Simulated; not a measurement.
`N=C1OB1Br` and `N=C1OB1F` differ in one atom or group.

PBE0-D4/def2-TZVP geometries, multiplicity 1. Each molecule was computed in one conformer, which needn't be the lowest.

Scalar relativity is left out up to krypton.

| property | `N=C1OB1Br` |
| --- | --- |
| HOMO–LUMO gap (B3LYP/def2-TZVPP) / eV | 5.78 |
| HOMO energy (PBE/def2-TZVPP) / eV | -6.55 |
| ideal-gas entropy at 298 K and 1 bar (rigid rotor, harmonic PBE0-D4/def2-TZVP) / J/(mol·K) | 311 |
| HOMO energy (B3LYP/def2-TZVPP) / eV | -7.74 |
| size of the dipole moment (PBE/def2-TZVPP) / D | 2.40 |
| HOMO–LUMO gap (PBE0/def2-TZVPP) / eV | 6.21 |

Task: Give the same properties after the change, and the shifts. (An estimate is asked.)

Result: the program gave:
```json
{"property": "HOMO–LUMO gap (B3LYP/def2-TZVPP) / eV", "`N=C1OB1F`": "6.31", "shift": "0.53"}
{"property": "HOMO energy (PBE/def2-TZVPP) / eV", "`N=C1OB1F`": "-6.70", "shift": "-0.15"}
{"property": "ideal-gas entropy at 298 K and 1 bar (rigid rotor, harmonic PBE0-D4/def2-TZVP) / J/(mol·K)", "`N=C1OB1F`": "288", "shift": "-23"}
{"property": "HOMO energy (B3LYP/def2-TZVPP) / eV", "`N=C1OB1F`": "-7.95", "shift": "-0.21"}
{"property": "size of the dipole moment (PBE/def2-TZVPP) / D", "`N=C1OB1F`": "2.14", "shift": "-0.26"}
{"property": "HOMO–LUMO gap (PBE0/def2-TZVPP) / eV", "`N=C1OB1F`": "6.78", "shift": "0.57"}
```

With PBE0 the HOMO falls by 0.21 eV and the LUMO rises by 0.36 eV, so the gap widens by about 0.57 eV. PBE moves the HOMO by -0.15 eV and ωB97M-V by -0.25 eV. Dipoles are sizes alone; their direction can turn.

B3LYP here is the variant with VWN-RPA as its local correlation; programs differ in this.

Spin–orbit coupling is left out; it splits and shifts lone-pair levels of the heavy atoms by tenths of an eV.

Positive LUMOs are unbound, so they and the gaps depend on the basis.

Wall-clock times of runs on species here (6 atoms): PBE0-D4/def2-TZVPP single point (2 runs), 2 to 3.9 s each; B97M-V/def2-TZVPP single point (2 runs), 6.5 to 10 s each; wB97M-V/def2-TZVPP single point (2 runs), 8 to 14 s each; PBE0-D4/def2-TZVP relaxation (2 runs), 33 to 50 s each; PBE0-D4/def2-TZVP vibrational analysis (2 runs), 69 s to 2.1 min each. They ran on 2 threads of Arm Neoverse V1. The hosts were shared, so the times are rough. The program was a development build.
